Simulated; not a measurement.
Problem. Species: the thorium ion Th46+. Configuration: [Kr] 4d8 (the NIST ground configuration). Method: scalar-relativistic Kohn-Sham, LB94 model potential, spin-polarised, spherical densities, finite nucleus; open shells are filled with parallel spins first (spin-orbit coupling, left out, can overturn this in heavy ions); Fermi nuclear charge, rms radius 5.7848 fm; computed with a radial shooting solver on a logarithmic mesh with Libxc functionals. Some entries of the table are withheld. Estimate them.

| orbital | occ. | eigenvalue (hartree) | r(max) (bohr) |
|---|---|---|---|
| 1s down | 1 | -4131.306 | 0.008446 |
| 1s up | 1 | -4131.302 | 0.008446 |
| 2s up | 1 | -831.9454 | 0.04991 |
| 2s down | 1 | -831.9149 | 0.04991 |
| 2p up | 3 | -709.8688 | 0.04239 |
| 2p down | 3 | -709.8462 | 0.04238 |
| 3s up | 1 | -267.3769 | 0.1407 |
| 3s down | 1 | -267.3484 | 0.1408 |
| 3p up | 3 | -233.1146 | 0.1427 |
| 3p down | 3 | -233.0883 | 0.1428 |
| 3d up | 5 | -202.7615 | 0.1165 |
| 3d down | 5 | -202.7010 | 0.1165 |
| 4s up | 1 | -117.8253 | (1) |
| 4s down | 1 | -117.6853 | (2) |
| 4p up | 3 | -105.5982 | 0.3185 |
| 4p down | 3 | -105.4499 | 0.3184 |
| 4d up | 5 | -93.69527 | 0.3143 |
| 4d down | 3 | -93.55677 | 0.3142 |

Solution. 
(1) 4s up r(max) (bohr): 0.3030
(2) 4s down r(max) (bohr): 0.3029

Cost: the run behind this took 0.19 s (wall time) on one thread (processor not recorded).
